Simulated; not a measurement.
`C[CH2][Ga]([F])[F]` + CH₃SH → `C[S][Ga]([F])[F]` + ethane at 600 K and 1 bar (ligand exchange at a Ga–C bond).

Calculated with an electronic-structure code (gas phase, PBE0-D4/def2-TZVP geometries, no zero-point term in ΔE). CCSD(T)/CBS is the MP2 limit (def2-TZVPP, def2-QZVPP) plus CCSD(T) − MP2 in def2-TZVPP, frozen cores. This one scheme is used for every species. For Ga outer-core shells are correlated without core-valence functions, which leaves a few kJ/mol of doubt a bond. Scalar relativity is left out up to krypton. Each species was taken in one conformer, which may not be the lowest.

| species | CCSD(T)/CBS energy (Eh) | H − E (kJ/mol) | S (J/(mol·K)) |
| --- | --- | --- | --- |
| `C[CH2][Ga]([F])[F]` | -2202.73789 | 242.0 | 454.5 |
| CH₃SH | -438.22835 | 152.3 | 296.8 |
| `C[S][Ga]([F])[F]` | -2561.27813 | 172.1 | 463.5 |
| `CC` | -79.71954 | 228.8 | 274.9 |

H − E and S are ideal-gas, rigid-rotor, harmonic terms from PBE0-D4/def2-TZVP, for one conformer and one mirror image of each species. 1 Eh = 2625.50 kJ/mol, R = 8.31446 J/(mol·K).

Problem. By hand: ΔE, ΔH, ΔS and ΔG.

Solution. ΔE = (-2561.27813) + (-79.71954) − (-2202.73789) − (-438.22835) = -0.03143 Eh = -82.5 kJ/mol. Δ(H − E) = 172.1 + 228.8 − 242.0 − 152.3 = 6.6, so ΔH = -75.9 kJ/mol. ΔS = 463.5 + 274.9 − 454.5 − 296.8 = -12.9 J/(mol·K). ΔG = -75.9 − 600 × (-12.9)/1000 = -68.2 kJ/mol.

Problem. By hand: the equilibrium constant, and the temperature at which ΔG would vanish if ΔH and ΔS stayed fixed.

Solution. log₁₀ K = −ΔG/(RT ln 10) = 5.9. ΔG = 0 at ΔH/ΔS = 5884 K, far beyond where these terms or the molecules hold.

The number of gas molecules stays the same, so ΔS is small and ΔH decides. A doubt of 5 kJ/mol in ΔE shifts log₁₀ K by 0.4 here. Other conformers and mirror images would add mixing entropy, several J/(mol·K) or more a flexible species. Modes under 60 cm⁻¹, often nearly free rotors, make the harmonic entropy too high. These are equilibria of isolated gas molecules and say nothing of rates. Largest T1 diagnostic: 0.014 (customary marks: 0.02 for closed shells, 0.045 for open ones).

Wall-clock times of runs on species here (6 to 10 atoms): PBE0-D4/def2-TZVPP single point (4 runs), 0.35 to 3.3 s each on 2 to 4 threads; MP2/def2-QZVPP single point (2 runs), 20 to 25 s each on 4 threads; PBE0-D4/def2-TZVP relaxation (4 runs), 2.7 to 66 s each on 2 to 4 threads; PBE0-D4/def2-TZVP vibrational analysis (4 runs), 7.5 s to 2.6 min each on 2 to 4 threads; CCSD(T)/def2-TZVPP single point (4 runs), 1.4 s to 3.9 min each on 2 to 4 threads; CCSD(T)/def2-QZVPP single point (2 runs), 14 s to 4.8 min each on 2 to 4 threads. They ran on various Arm Neoverse and Intel Xeon processors (where recorded). Some hosts were shared, so the times are rough. The program was a development build.
